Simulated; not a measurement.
Strength of the C–Ge bond: GeH2(CH3)(SeH) → GeH2(SeH) + CH3

Species: GeH2(CH3)(SeH), singlet; GeH2(SeH), doublet; CH3 (methyl radical) `[CH3]`, doublet. 

Shapes, held fixed at every level: PBE0-D4/def2-TZVP. Flexible molecules stand in one conformer, not always the lowest. Programs: an electronic-structure code. The zero-point and thermal change to 298 K, harmonic and unscaled (PBE0-D4/def2-TZVP), is -17.0 kJ/mol.

**Question.** Estimate ΔH(298 K) of this reaction.

**Answer.** The highest level, CCSD(T)/def2-TZVPP, gives ΔH(298 K) = +324.8 kJ/mol; the levels span +221.6 to +366.9. The column of differences is taken from that level and isn't an error. Hartree–Fock misses the correlation of the pair that is broken and comes out low. No measured value is set beside it here. Open shells run unrestricted unless RO is named. Relativity is left out for Ge, Se unless named. Correlated rows may include outer-core shells of Ge, Se, which these sets cover unevenly. Core time is wall time times threads, on shared x86 and Arm servers, and rough.

| level | kind | ΔH(298 K) (kJ/mol) | less CCSD(T)/def2-TZVPP | core time (sum over the molecules) |
| --- | --- | --- | --- | --- |
| HF/def2-SVP | Hartree–Fock | +221.6 | -103.2 | – |
| SPW92/def2-TZVPP | LDA | +366.9 | +42.1 | 7 s |
| r2SCAN-D4/def2-TZVPP | meta-GGA | +295.7 | -29.1 | 23 s |
| PBE0-D4/def2-TZVPP | global hybrid | +314.1 | -10.7 | 17 s |
| wB97X-V/def2-TZVPP | range-separated hybrid | +331.3 | +6.5 | 44 s |
| MP2/def2-TZVPP | perturbation theory | +341.0 | +16.2 | – |
| CCSD(T)/def2-SVP | coupled cluster or CI | +308.6 | -16.2 | 38 s |
| CCSD(T)/def2-TZVPP | coupled cluster or CI | +324.8 | 0.0 | 3.6 min |

Run times: 21 timed runs behind this (inputs of 4 to 9 atoms) needed 0.25 s to 2 min of wall time each (median 3.1 s), on 2 to 4 threads (processor not recorded), plus one NVIDIA H100 GPU for one of the runs. For example: PBE0-D4/def2-TZVPP single point (3 runs), 0.35 to 4.8 s each on 2 to 4 threads; PBE0-D4/def2-TZVP vibrational analysis (3 runs), 3.1 s to 2 min each on 2 to 4 threads. The times give a sense of scale, and aren't a controlled comparison. Some GPUs were shared, and the program was a development build.
